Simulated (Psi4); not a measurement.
AgI, singlet (typed; the unrestricted solution is spin-contaminated), at a GFN2-xTB geometry (such geometries of metal compounds can be far from the true shape) (core potentials on Ag, I), with bond 2-1 at 2.2 times its length.

The Psi4 input:
```
memory 2 GB

molecule {
0 1
  Ag   -0.00000000   -0.00000000   -1.36117526
  I     0.00000000    0.00000000    4.28898620
}

set basis def2-svp
set reference uhf
set stability_analysis follow
set scf_type pk

energy('scf')
print_variables()
```

Problem. What does this run give for the <S^2>, number of basis functions, dipole moment, nuclear repulsion energy?

Solution. 
The <S^2> comes out as 1.003, the number of basis functions comes out as 57 and the dipole moment comes out as 0.22 D. The nuclear repulsion energy comes out as 44.4871 Eh.
